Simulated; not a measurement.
`C[C](C)(C)[Ge]([Cl])([Cl])[Cl]` + HI → `[Cl][Ge]([Cl])([Cl])[I]` + `CC(C)C`  (ligand exchange at a Ge–C bond)

Isolated molecules relaxed with PBE0-D4/def2-TZVP; ΔE leaves out vibrations. CBS: MP2 limit from def2 TZ/QZ plus the TZ coupled-cluster correction, frozen cores. Functionals use def2-TZVPP. def2 core potentials past Kr. For Ge, I outer-core shells are correlated without core-valence functions, which leaves a few kJ/mol of doubt a bond. Scalar relativity is left out up to krypton.

`C[C](C)(C)[Ge]([Cl])([Cl])[Cl]`:

Cartesian coordinates in Å:
```
C 0.189 1.516 0.466
C 0.153 0.098 -0.090
C -0.113 0.103 -1.590
C 1.439 -0.651 0.236
Ge -1.334 -0.853 0.782
Cl -1.082 -0.942 2.909
Cl -3.215 0.105 0.411
Cl -1.506 -2.871 0.083
H 1.012 2.064 -0.007
H 0.359 1.527 1.545
H -0.735 2.059 0.257
H -0.161 -0.908 -1.999
H 0.704 0.629 -2.096
H -1.044 0.620 -1.837
H 2.282 -0.138 -0.241
H 1.420 -1.677 -0.139
H 1.633 -0.680 1.310
```

HI:

Z-matrix (Å, degrees):
```
I
H 1 1.610
```

`[Cl][Ge]([Cl])([Cl])[I]`:

Cartesian coordinates in Å:
```
Cl -0.256 1.491 1.516
Ge -0.012 0.042 -0.019
Cl -1.840 -0.112 -1.090
Cl 1.490 0.729 -1.354
I 0.618 -2.150 0.947
```

`CC(C)C`:

```xyz
14

C    -0.778   -0.325   -1.179
C     0.330   -0.182   -0.146
C    -0.047   -0.872    1.157
C     0.668    1.283    0.091
H    -0.502    0.143   -2.128
H    -1.007   -1.376   -1.376
H    -1.697    0.155   -0.827
H     1.228   -0.675   -0.542
H    -0.941   -0.412    1.591
H     0.756   -0.798    1.895
H    -0.262   -1.932    0.999
H     1.484    1.393    0.811
H    -0.200    1.819    0.489
H     0.967    1.779   -0.836
```

| level | ΔE (kJ/mol) | difference from CCSD(T)/CBS |
| --- | --- | --- |
| BLYP-D4 | -60.4 | -4.9 |
| B97M-V | -60.6 | -5.1 |
| r2SCANh-D4 | -62.8 | -7.3 |
| r2SCAN0-D4 | -64.1 | -8.6 |
| BLYP | -79.6 | -24.1 |
| r2SCANh | -67.1 | -11.6 |
| LC-ωPBE | -65.0 | -9.5 |
| RPA@PBE/def2-TZVPP | -45.3 | 10.2 |
| HF/CBS(def2) | -89.8 | -34.3 |
| MP2/CBS(def2) | -57.7 | -2.2 |
| CCSD(T)/CBS | -55.5 | 0 |

Largest T1 diagnostic among the species: 0.009.

Leaving LDA and LC-ωPBE aside and taking each functional with its dispersion term where it has one, the values, not all of them listed here, spread over 12.3 kJ/mol, from BHLYP-D4 to ωB97M-V. LDA lies +21.9 kJ/mol from PBE without D4. In def2-TZVPP, CCSD(T) changes the Hartree–Fock value by +39.0 kJ/mol (the triples alone add +4.4 kJ/mol) and MP2 changes it by +36.8 kJ/mol. At CCSD(T), def2-SVP lies +8.4 kJ/mol from the extrapolated value and def2-TZVPP +7.2 kJ/mol.

CCSD(T)/CBS has its own doubt, a few kJ/mol and more with outer-core shells, so smaller differences from it don't rank the levels.

Wall times of runs on species here (2 to 17 atoms): BLYP-D4/def2-TZVPP single point (4 runs), 0.3 to 2.8 s each on 2 to 4 threads, plus one NVIDIA H100 GPU for one of the runs; r2SCANh-D4/def2-TZVPP single point (4 runs), 0.65 to 10 s each on 2 to 4 threads, plus one NVIDIA H100 GPU for one of the runs; B97M-V/def2-TZVPP single point (4 runs), 0.9 to 9 s each on 2 to 4 threads, plus one NVIDIA H100 GPU for one of the runs; PBE0-D4/def2-TZVP vibrational analysis (3 runs), 3.6 s to 2.4 min each on 2 to 4 threads. They ran on various AMD EPYC, Arm Neoverse and Intel Xeon processors (where recorded). Some hosts and some GPUs were shared with other jobs. The program was a development build.
